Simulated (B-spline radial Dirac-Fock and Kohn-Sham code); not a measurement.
# Electron momentum distribution of Th³⁷⁺: Compton profiles

System: Th³⁷⁺ in the configuration [Kr] 4d10 4f7.

Method: the impulse approximation on Dirac-Fock densities. Computed with a B-spline atomic structure program. pz is in atomic units of momentum; subshell profiles are per electron, for a selection of subshells; open shells are spread over both j values by their weights.

```tsv
pz	J total	J 2s1/2	J 2p3/2	J 3p1/2	J 4f7/2
0	2.308	0.0275	0.0156	0.0350	0.0437
0.6	2.301	0.0275	0.0156	0.0350	0.0437
0.8	2.296	0.0275	0.0156	0.0350	0.0437
1	2.290	0.0275	0.0156	0.0350	0.0437
1.2	2.281	0.0274	0.0156	0.0350	0.0437
1.4	2.272	0.0274	0.0156	0.0350	0.0437
1.6	2.260	0.0273	0.0156	0.0350	0.0437
1.8	2.247	0.0273	0.0156	0.0349	0.0437
2	2.233	0.0272	0.0156	0.0349	0.0437
2.5	2.189	0.0270	0.0156	0.0349	0.0437
3	2.134	0.0268	0.0156	0.0348	0.0437
4	1.993	0.0262	0.0156	0.0344	0.0435
5	1.815	0.0254	0.0156	0.0337	0.0427
7	1.409	0.0236	0.0155	0.0310	0.0380
10	0.9058	0.0201	0.0152	0.0241	0.0249
15	0.4852	0.0138	0.0141	0.0111	0.00781
20	0.2884	0.00838	0.0121	0.00378	0.00206
30	0.1181	0.00241	0.00737	0.00130	0.000154
40	0.05660	0.000847	0.00381	0.00118	1.59e-05
60	0.01853	0.000653	0.000893	0.000474	< 1e-6
100	0.004315	0.000318	6.69e-05	5.98e-05	< 1e-6
```

J(0) = 2.308. The 4d5/2 subshell gives the largest part, 15 %.

Mean momentum ⟨p⟩ by subshell (a.u.): 1s1/2 107, 2s1/2 38.0, 2p1/2 49.4, 2p3/2 40.3, 3s1/2 19.0, 3p1/2 22.6, 3p3/2 19.9, 3d3/2 23.9, 3d5/2 23.0, 4s1/2 10.6, 4p1/2 12.0, 4p3/2 10.9, 4d3/2 12.3, 4d5/2 12.0, 4f5/2 13.4, 4f7/2 13.2.
